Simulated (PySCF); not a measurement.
Cl$_{3}$NbO, charge -1, doublet, geometry from GFN2-xTB (such geometries of metal compounds can be far from the true shape) (the multiplicity is a formal guess) (core potentials on Nb). Base run: DF-B3LYP/def2-SVP run with PySCF.

Input for PySCF:
```python
from pyscf import gto, scf, dft

mol = gto.M(
    atom='''
Nb    0.26374544   -0.31008028   -0.17162870
O     1.77939030   -0.64239807   -0.83029859
Cl    0.65892793    1.21837753    1.63717132
Cl   -0.76825073    1.60379965   -1.16911086
Cl   -1.36412926   -1.77203155    0.33659633
''',
    basis='def2-svp',
    ecp={'Nb': 'def2-svp'},
    charge=-1,
    spin=1,
    verbose=3,
)

mf = dft.UKS(mol)
mf.xc = 'b3lyp'
mf = mf.density_fit(auxbasis='def2-universal-jkfit')
mf.kernel()
mf.analyze()
```

The base run was repeated with changes; each row names its change, and settings that it needs were set with it.

```csv
change,ΔE vs base (kcal/mol),<S^2>,SCF cycles
base,0.000,0.753,19
charge = 0; multiplicity = 3; reference = restricted open-shell,121.5,2.000,24
charge = -2; multiplicity = 1,107.9,0.000,16
charge = -1; multiplicity = 6; reference = restricted open-shell,250.9,8.750,37
charge = 0; multiplicity = 3,120.4,2.005,21
charge = -1; multiplicity = 4,112.5,3.756,31
charge = 0; multiplicity = 1,54.21,0.000,16
charge = -1; multiplicity = 6,248.6,8.758,37
charge = 1; multiplicity = 2,306.1,0.766,24
reference = restricted open-shell,0.474,0.750,16
```

Open shells are given as the SCF converged; they aren't shown to be the lowest states, and a large step between rows can be another state.

All states are at the same geometry, so the differences are vertical. Another spin state of an ion may lie lower. Anions depend strongly on diffuse functions, and one that lies above the neutral species isn't bound at this level. A row whose <S^2> is well above S(S+1) is a mixture of spin states.
